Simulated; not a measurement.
Es16+, configuration [Hg] 5f3.

Calculated with a radial shooting solver on a logarithmic mesh with Libxc functionals: scalar-relativistic Kohn-Sham, BP86, spin-polarised, spherical densities, finite nucleus; open shells are filled with parallel spins first (spin-orbit coupling, left out, can overturn this in heavy ions); Fermi nuclear charge, rms radius 5.85 fm (estimated from 0.836 A^(1/3) + 0.57 fm).

Energy parts (Ry):
| part | energy |
|---|---|
| total | -67444.4482 |
| kinetic | 81993.7154 |
| electron-nucleus | -171221.9702 |
| Hartree | 22844.6703 |
| exchange-correlation | -1060.8637 |

Orbitals (lengths in bohr, moments of r in powers of bohr):
| orbital | occ. | eigenvalue (Ry) | <r^4> |
|---|---|---|---|
| 1s down | 1 | -10239.96 | 1.312e-07 |
| 1s up | 1 | -10239.96 | 1.312e-07 |
| 2s up | 1 | -1989.739 | 0.00001728 |
| 2s down | 1 | -1989.737 | 0.00001728 |
| 2p up | 3 | -1611.593 | 0.00001707 |
| 2p down | 3 | -1611.591 | 0.00001707 |
| 3s up | 1 | -531.5331 | 0.0006073 |
| 3s down | 1 | -531.4841 | 0.0006073 |
| 3p up | 3 | -428.2905 | 0.0007696 |
| 3p down | 3 | -428.2385 | 0.0007695 |
| 3d up | 5 | -348.5124 | 0.0006009 |
| 3d down | 5 | -348.4712 | 0.0006008 |
| 4s up | 1 | -158.1151 | 0.01178 |
| 4s down | 1 | -158.0852 | 0.01178 |
| 4p up | 3 | -124.4374 | 0.01699 |
| 4p down | 3 | -124.4124 | 0.01698 |
| 4d up | 5 | -94.03363 | 0.02083 |
| 4d down | 5 | -94.00507 | 0.02081 |
| 4f up | 7 | -63.16093 | 0.02116 |
| 4f down | 7 | -63.11475 | 0.02110 |
| 5s up | 1 | -53.62025 | 0.1849 |
| 5s down | 1 | -53.47152 | 0.1839 |
| 5p up | 3 | -42.63278 | 0.2971 |
| 5p down | 3 | -42.44768 | 0.2956 |
| 5d up | 5 | -31.90197 | 0.4926 |
| 5d down | 5 | -31.69256 | 0.4912 |
| 6s up | 1 | -23.95730 | 2.275 |
| 6s down | 1 | -23.76482 | 2.301 |
| 5f up | 3 | -21.46439 | 1.020 |
| 5f down | 0 | -21.24481 | 1.027 |
| 6p up | 0 | -20.13510 | 3.659 |
| 6p down | 0 | -19.97491 | 3.718 |
| 7s up | 0 | -13.69118 | 17.39 |
| 7s down | 0 | -13.62718 | 17.67 |

The highest occupied level is 5f up at -292.04 eV. The electron density at the nucleus is 1.257e+07 e/bohr^3 (large components only).

Timing: the calculation behind this took 0.39 s on one thread (processor not recorded).
